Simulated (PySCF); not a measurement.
Spinor energies of Np⁶⁵⁺ (neptunium, charge +65)

Start: [Ar] 3d10. Calculated with PySCF 2.14 in an even-tempered Gaussian basis (15 s from 22 bohr⁻², ratio 2.8; 13 p from 29 bohr⁻², ratio 2.8; 8 d from 29 bohr⁻², ratio 2.8; 3 f from 100 bohr⁻², ratio 3): generalised Hartree-Fock with the X2C-1e Hamiltonian and a Gaussian nucleus; one run each with spin-orbit coupling (SO) switched off, then screened by Boettger's factors.

```
spinor shell  electrons  ε, spin-free (eV)  ε, screened SO (eV)  weight of nominal j (screened SO)  rms radius, screened SO (bohr)
       1s1/2          2          -123665.2            -123586.6                              1.000                          0.0150
       2s1/2          2           -26728.6             -26705.3                              1.000                          0.0607
       2p1/2          2           -22904.2             -25910.5                              1.000                          0.0508
       2p3/2          4           -22904.2             -21847.3                              1.000                          0.0604
       3s1/2          2            -9690.7              -9684.4                              1.000                           0.153
       3p1/2          2            -8600.6              -9335.6                              1.000                           0.145
       3d3/2          4            -7696.9              -7818.7                              1.000                           0.140
       3d5/2          6            -7696.9              -7614.8                              1.000                           0.144
```

Where does 3p3/2 lie, and what is the 3p spin-orbit splitting (screened SO)?

At -8335.0 eV, 1000.6 eV above 3p1/2.

```
   quantity     spin-free   screened SO
E (hartree)  -24941.14257  -25028.00145
        M_J             0             0
       ⟨J²⟩         0.000         0.000
       ⟨L²⟩         0.000         0.179
       ⟨S²⟩         0.000         0.179
```

Breit and QED terms are absent; they matter most for the inner s and p1/2 levels.

Densities and radii are taken from the X2C orbitals without a picture-change correction, which distorts them close to the nucleus.

Without spin-orbit coupling the j labels of p, d and f shells carry no meaning; the spin-free column gives the mean over the occupied spinors of each nl shell.
